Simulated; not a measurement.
`[SiH3][O][Al]([Cl])[Cl]` + `OC(O)(O)[SiH3]` → `[SiH3][Al]([Cl])[Cl]` + `OC(O)(O)O[SiH3]`  (redistribution)

Isolated molecules relaxed with PBE0-D4/def2-TZVP; ΔE leaves out vibrations. CCSD(T)/CBS adds triple-zeta CCSD(T) − MP2 to the extrapolated MP2 energy (def2 sets, frozen cores). DFT in def2-TZVPP. Each species was taken in one conformer, which may not be the lowest.

Problem. Is it downhill or uphill in electronic energy at CCSD(T)/CBS, and by how much? (Best estimate.)

Solution. The calculation gave: Uphill: ΔE = +31.8 kcal/mol.

Problem. What do these levels give: PBE-D4, r2SCAN-D4, PBE0-D4, ωB97X-V, B2PLYP, PBE, HF/def2-TZVPP, CCSD(T)/def2-TZVPP, HF/def2-QZVPP, MP2/def2-QZVPP, SCS-MP2/def2-QZVPP, HF/CBS(def2)? (An estimate is asked.)

Solution. The calculation gave: PBE-D4 26.2, r2SCAN-D4 29.4, PBE0-D4 26.1, ωB97X-V 28.6, B2PLYP 32.4, PBE 26.2, HF/def2-TZVPP 30.9, CCSD(T)/def2-TZVPP 30.2, HF/def2-QZVPP 31.8, MP2/def2-QZVPP 34.5, SCS-MP2/def2-QZVPP 34.6, HF/CBS(def2) 31.9 kcal/mol.

Largest T1 diagnostic among the species: 0.012.

Wall times of runs on species here: PBE0-D4/def2-TZVP vibrational analysis (2 runs), 37 s to 3.5 min each. They ran on 2 threads of AMD EPYC 7R13 (where recorded), plus one NVIDIA H100 GPU for one of the runs. Some shared hosts and GPUs; development build.
